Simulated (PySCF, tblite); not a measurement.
Structures optimised with GFN2-xTB, isolated species. One conformer each, none proved a minimum here. Atom numbers follow the mapped SMILES. Open shells are treated by occupation alone.

Question: Order the C–S distances, shortest first.
A. C9–S10 in `[PH2:1][CH2:2][CH2:3]/[P:4]=[P:5]/[c:6]1[cH:7][cH:8][cH:9][s:10]1` with H–P1–C2–C3 -46° and 46°, P1–C2–C3–P4 -178°, C2–C3–P4–P5 -84°, P4–P5–C6–C7 -12°
B. S2–C3 in `[CH3:1][S:2][CH2:3][CH2:4]/[C:5]([Cl:6])=[CH:7]\[C:8]#[N:9]` with C1–S2–C3–C4 76°, S2–C3–C4–C5 180°, C3–C4–C5–Cl6 -80°
C. C4–S6 in `[CH3:1][C@@H:2]1[CH2:3][C@@H:4]([CH3:5])[S:6](=[O:7])(=[O:8])[O:9]1` with C1–C2–C3–C4 -78°, C2–C3–C4–C5 -144°, C3–C4–S6–O7 116°, C4–S6–O9–C2 24°
D. S5–C6 in `[CH2:1]=[CH:2][c:3]1[cH:4][s:5][c:6]([CH3:7])[n+:8]1[CH3:9]` (charge +1) with C1–C2–C3–C4 15°

Answer: D (1.702 Å), A (1.713 Å), B (1.818 Å), C (1.840 Å).

- 1.702 Å: aromatic, ring sulfur to substituted aromatic carbon, in a 5-membered ring
- 1.713 Å: aromatic, aromatic CH next to a ring sulfur to thiophene-type sulfur, in a 5-membered ring
- 1.818 Å: drawn single, sulfide sulfur to sp3 carbon bound to sulfur
- 1.840 Å: drawn single, sp3 carbon bound to sulfur to sulfonyl sulfur, in a 5-membered ring

Question: Order the C–C distances, shortest first.
A. C8–C9 in `[PH2:1][CH2:2][CH2:3]/[P:4]=[P:5]/[c:6]1[cH:7][cH:8][cH:9][s:10]1` with H–P1–C2–C3 -46° and 46°, P1–C2–C3–P4 -178°, C2–C3–P4–P5 -84°, P4–P5–C6–C7 -12°
B. C3–C4 in `[CH3:1][S:2][CH2:3][CH2:4]/[C:5]([Cl:6])=[CH:7]\[C:8]#[N:9]` with C1–S2–C3–C4 76°, S2–C3–C4–C5 180°, C3–C4–C5–Cl6 -80°
C. C4–C5 in `[CH3:1][C@@H:2]1[CH2:3][C@@H:4]([CH3:5])[S:6](=[O:7])(=[O:8])[O:9]1` with C1–C2–C3–C4 -78°, C2–C3–C4–C5 -144°, C3–C4–S6–O7 116°, C4–S6–O9–C2 24°
D. C6–C7 in `[CH2:1]=[CH:2][c:3]1[cH:4][s:5][c:6]([CH3:7])[n+:8]1[CH3:9]` (charge +1) with C1–C2–C3–C4 15°

Answer: A (1.361 Å), D (1.477 Å), C (1.510 Å), B (1.532 Å).

- 1.361 Å: aromatic, aromatic CH carbon to aromatic CH next to a ring sulfur, in a 5-membered ring
- 1.477 Å: drawn single, substituted aromatic carbon to benzylic-type carbon
- 1.510 Å: drawn single, sp3 carbon bound to sulfur to methyl carbon
- 1.532 Å: drawn single, sp3 carbon bound to sulfur to allylic carbon

These are computed values.

Time and hardware: 4 timed runs behind this (inputs of 17 to 19 atoms) took 0.58 to 86 s of wall time each, on one thread of Arm Neoverse V2 or Intel Xeon Platinum 8259CL (where recorded). Some hosts were shared, so the times are rough.
